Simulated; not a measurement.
Neutral americium, configuration [Rn] 5f7 7s1 6f1 (not the ground configuration).

Method: Dirac Kohn-Sham, RPBE, spin-unpolarised, spherical densities, point nucleus; open shells fill j = l - 1/2 first; computed with a radial shooting solver on a logarithmic mesh with Libxc functionals.

Energy parts (eV):
| part | energy |
|---|---|
| total | -830536.10 |
| kinetic | 1038990.58 |
| electron-nucleus | -2163658.78 |
| Hartree | 307990.88 |
| exchange-correlation | -13858.78 |

Orbitals (lengths in bohr, moments of r in powers of bohr):
| orbital | occ. | eigenvalue (eV) | <1/r> | <r^2> |
|---|---|---|---|---|
| 1s1/2 | 2 | -125344.0 | 130.7 | 0.0002381 |
| 2s1/2 | 2 | -23698.20 | 33.25 | 0.003491 |
| 2p1/2 | 2 | -22864.09 | 33.10 | 0.002391 |
| 2p3/2 | 4 | -18365.30 | 23.65 | 0.003553 |
| 3s1/2 | 2 | -6044.863 | 12.04 | 0.02262 |
| 3p1/2 | 2 | -5667.769 | 11.92 | 0.02027 |
| 3p3/2 | 4 | -4622.260 | 9.416 | 0.02636 |
| 3d3/2 | 4 | -4037.017 | 9.320 | 0.01969 |
| 3d5/2 | 6 | -3829.025 | 8.834 | 0.02130 |
| 4s1/2 | 2 | -1570.711 | 5.160 | 0.1042 |
| 4p1/2 | 2 | -1399.566 | 5.042 | 0.1036 |
| 4p3/2 | 4 | -1122.589 | 4.184 | 0.1303 |
| 4d3/2 | 4 | -853.7457 | 4.007 | 0.1286 |
| 4d5/2 | 6 | -803.4054 | 3.836 | 0.1370 |
| 4f5/2 | 6 | -449.5719 | 3.581 | 0.1282 |
| 4f7/2 | 8 | -436.0929 | 3.517 | 0.1322 |
| 5s1/2 | 2 | -355.0700 | 2.310 | 0.4392 |
| 5p1/2 | 2 | -287.1787 | 2.195 | 0.4742 |
| 5p3/2 | 4 | -219.2230 | 1.872 | 0.5974 |
| 5d3/2 | 4 | -120.4859 | 1.651 | 0.7452 |
| 5d5/2 | 6 | -110.3906 | 1.584 | 0.7979 |
| 6s1/2 | 2 | -54.7419 | 0.9618 | 2.163 |
| 6p1/2 | 2 | -35.2012 | 0.8472 | 2.738 |
| 6p3/2 | 4 | -24.6619 | 0.7082 | 3.734 |
| 5f5/2 | 6 | -7.1380 | 1.023 | 2.245 |
| 7s1/2 | 1 | -7.0628 | 0.3322 | 16.11 |
| 5f7/2 | 1 | -5.9930 | 0.9878 | 2.469 |
| 6d3/2 | 0 | -5.1056 | 0.4298 | 10.72 |
| 6d5/2 | 0 | -4.5586 | 0.4020 | 12.23 |
| 7p1/2 | 0 | -3.9578 | 0.2571 | 26.52 |
| 7p3/2 | 0 | -3.1381 | 0.2198 | 35.77 |
| 6f5/2 | 1 | -0.4369 | 0.06750 | 301.1 |
| 6f7/2 | 0 | -0.4364 | 0.06747 | 301.7 |

The highest occupied level is 6f5/2 at -0.437 eV. The configuration is held as typed, so some empty levels lie below it. The density falls to 0.001 e/bohr^3 at r = 4.54 bohr. Summed over all electrons, <r^2> = 374.4 bohr^2, which gives a Langevin (diamagnetic) susceptibility term of -297 x 10^-6 cm^3/mol.

The calculation behind this took 0.19 s (wall time) on one thread (processor not recorded).
